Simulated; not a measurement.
All-electron atom: Lv I in [Rn] 5f14 6d10 7s2 7p4 (a chosen configuration; the ground configuration is not known).

All-electron calculation, scalar-relativistic Kohn-Sham, PBEsol, spin-unpolarised, spherical densities, finite nucleus; Fermi nuclear charge, rms radius 6.12 fm (estimated from 0.836 A^(1/3) + 0.57 fm). Program: a radial shooting solver on a logarithmic mesh with Libxc functionals.

Energy parts (eV):
total: -1405026.33
kinetic: 1923447.47
electron-nucleus: -3801590.94
Hartree: 492701.73
exchange-correlation: -19584.60

Orbitals (lengths in bohr, moments of r in powers of bohr; <r^-3> diverges for s and p1/2; r(max) is where P^2 peaks):
orbital	occ.	eigenvalue (eV)	r(max)	<1/r>	<r^-3>	<r^2>
1s	2	-211930.2	0.004749	206.3	-	0.0001234
2s	2	-43949.38	0.03187	48.65	-	0.001785
2p	6	-32111.96	0.03033	32.96	138300	0.001944
3s	2	-11890.97	0.09306	17.12	-	0.01172
3p	6	-8749.812	0.1030	12.93	36970	0.01456
3d	10	-6985.359	0.08572	11.54	3062	0.01255
4s	2	-3466.366	0.2067	7.454	-	0.05228
4p	6	-2451.822	0.2348	5.902	10900	0.06802
4d	10	-1781.926	0.2379	5.255	855.8	0.07355
4f	14	-1178.981	0.1997	4.881	200.9	0.06584
5s	2	-938.7090	0.4099	3.547	-	0.1988
5p	6	-597.4301	0.4750	2.845	3209	0.2724
5d	10	-349.8027	0.5212	2.436	225.4	0.3459
5f	14	-125.8134	0.5660	2.020	40.62	0.4731
6s	2	-191.1101	0.7996	1.650	-	0.7869
6p	6	-94.4370	0.9734	1.264	710.0	1.230
6d	10	-26.4126	1.214	0.9225	33.53	2.249
7s	2	-21.5260	1.737	0.6601	-	4.290
7p	4	-5.2388	2.496	0.4150	65.37	10.55

The highest occupied level is 7p at -5.239 eV. Summed over all electrons, <r^2> = 96.75 bohr^2, which gives a Langevin (diamagnetic) susceptibility term of -76.6 x 10^-6 cm^3/mol. The density falls to 0.001 e/bohr^3 at r = 4.90 bohr.

The run behind this needed 0.2 s on one thread (processor not recorded).
